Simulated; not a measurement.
`N/C=C\S` + `[SiH3]S` → `[SiH3]S/C=C/S` + NH₃  (substitution at a C–N bond)

Program: an electronic-structure code. Geometries: PBE0-D4/def2-TZVP. ΔE: electronic, gas phase. CCSD(T)/CBS is the MP2 limit (def2-TZVPP, def2-QZVPP) plus CCSD(T) − MP2 in def2-TZVPP, frozen cores. This one scheme is used for every species. Double bonds are as drawn, so ΔE can hold a change between cis and trans. Each species was taken in one conformer, which may not be the lowest.

```
        species  HF/def2-QZVPP energy (Eh)
      `N/C=C\S`                 -530.68740
      `[SiH3]S`                 -688.85910
`[SiH3]S/C=C/S`                -1163.31430
            NH₃                  -56.22439
```

Work out ΔE.

ΔE = (-1163.31430) + (-56.22439) − (-530.68740) − (-688.85910) = 0.00781 Eh = +4.9 kcal/mol. CCSD(T)/CBS gives +0.6 kcal/mol.

Largest T1 diagnostic among the species: 0.012.

In def2-TZVPP, CCSD(T) changes the Hartree–Fock value by −4.0 kcal/mol (the triples alone add −0.8 kcal/mol) and MP2 changes it by −5.0 kcal/mol. The D4 term adds −1.4 kcal/mol with B3LYP and −0.8 kcal/mol with PBE0; it sums over pairs of atoms, weighted by their polarisabilities, and B3LYP, whose exchange is more repulsive, gets the larger term.

B3LYP here is the variant with VWN-RPA as its local correlation; programs differ in this.

Wall times of runs on species here (4 to 11 atoms): PBE0-D4/def2-TZVPP single point (4 runs), 0.46 to 3.5 s each; CCSD(T)/def2-TZVPP single point (4 runs), 1.6 s to 2.6 min each. They ran on 2 to 4 threads of various AMD EPYC and Arm Neoverse processors (where recorded). Some hosts were shared, so the times are rough. The program was a development build.
